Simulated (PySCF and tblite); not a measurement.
Values are calculated unless marked as measured or tabulated.
## Dynamics report: rotation

System: C5H8OS, numbered as in [CH3:1][C:2](=[O:3])/[CH:4]=[C:5](/[CH3:6])[SH:7].

Motion: rotation about the C5–S7 bond (torsion C4–C5–S7–H from 0° to 180°, rising). Level: PBE0/pcSseg-1 + D3(BJ), IEF-PCM chloroform on GFN2-xTB stationary points, with GFN2-xTB thermal terms. Rates follow Eyring's equation with the number of equivalent paths and no tunnelling. (PySCF 2.14 with density fitting, tblite 0.8.)

| point | symmetry | E(GFN2) kcal/mol | E(DFT) kcal/mol | ZPE change kcal/mol | lowest mode cm⁻¹ | dipole D |
| --- | --- | --- | --- | --- | --- | --- |
| start | Cs | 0.0 | 0.0 | 0.00 | 62 | 3.96 |
| saddle | C1 | 13.0 | 12.5 | -0.73 | 335i | 4.41 |
| end | Cs | 3.3 | 4.3 | 0.27 | 91 | 4.60 |

- Electronic barrier: 12.5 kcal/mol
- Barrier with zero-point energy: 11.7 kcal/mol
- ΔH‡ (298 K): 11.8 kcal/mol
- ΔS‡ (298 K, symmetry apart): 0.9 cal/(mol K)
- Paths: 2 equivalent paths
- End point: a different minimum
- Mean lifetime of the start against this motion at 298 K: 22 µs
- Cost: 68 s on 1 thread of Arm Neoverse V1, shared host (rough), peak memory 0.87 GiB, launched as `OMP_NUM_THREADS=1 python ens_run.py task.json out`

| T/K | ΔG‡ kcal/mol | k s⁻¹ | ΔG kcal/mol | k back s⁻¹ |
| --- | --- | --- | --- | --- |
| 200 | 11.6 | 1.7 | 4.6 | 1.9×10⁵ |
| 250 | 11.6 | 802 | 4.6 | 8.8×10⁶ |
| 298 | 11.5 | 4.5×10⁴ | 4.6 | 1.1×10⁸ |
| 350 | 11.5 | 1×10⁶ | 4.6 | 7.3×10⁸ |
| 400 | 11.4 | 9.6×10⁶ | 4.6 | 3×10⁹ |

ΔG and ΔG‡ leave out symmetry numbers and mirror images; rates count paths: 2 out, 2 back.
